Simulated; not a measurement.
The numbers below are computed, except where a source is named.
Task: The einsteinium ion Es62+, configuration [Kr] 4d1 (the NIST ground configuration). Code: a radial shooting solver on a logarithmic mesh with Libxc functionals. Model: scalar-relativistic Kohn-Sham, BLYP, spin-polarised, spherical densities, finite nucleus; open shells are filled with parallel spins first (spin-orbit coupling, left out, can overturn this in heavy ions); Fermi nuclear charge, rms radius 5.85 fm (estimated from 0.836 A^(1/3) + 0.57 fm). Some entries of the table are withheld. Estimate them.

| orbital | occ. | eigenvalue (hartree) | <1/r> (bohr^-1) | <r> (bohr) |
|---|---|---|---|---|
| 1s up | 1 | -5244.808 | 140.8 | 0.01220 |
| 1s down | 1 | -5244.807 | 140.8 | 0.01220 |
| 2s up | 1 | -1119.314 | 33.29 | 0.05110 |
| 2s down | 1 | -1119.249 | 33.29 | 0.05110 |
| 2p up | 3 | -930.2946 | 26.59 | 0.04866 |
| 2p down | 3 | -930.2372 | 26.59 | 0.04866 |
| 3s up | 1 | -384.9283 | 12.35 | 0.1306 |
| 3s down | 1 | -384.8927 | 12.35 | 0.1306 |
| 3p up | 3 | -332.7557 | 10.50 | 0.1357 |
| 3p down | 3 | -332.7156 | 10.50 | 0.1357 |
| 3d up | 5 | -293.9541 | (1) | 0.1234 |
| 3d down | 5 | -293.8959 | (2) | 0.1234 |
| 4s up | 1 | (3) | 5.944 | 0.2610 |
| 4s down | 1 | (4) | 5.944 | 0.2610 |
| 4p up | 3 | (5) | 5.253 | 0.2758 |
| 4p down | 3 | (6) | 5.252 | 0.2759 |
| 4d up | 1 | -148.3957 | 4.872 | 0.2732 |
| 4d down | 0 | -148.2117 | 4.872 | 0.2732 |

Result: 
(1) 3d up <1/r> (bohr^-1): 9.647
(2) 3d down <1/r> (bohr^-1): 9.647
(3) 4s up eigenvalue (hartree): -183.0490
(4) 4s down eigenvalue (hartree): -182.8643
(5) 4p up eigenvalue (hartree): -163.8434
(6) 4p down eigenvalue (hartree): -163.6595

Cost: the run behind this took 0.26 s of wall time on one thread (processor not recorded).
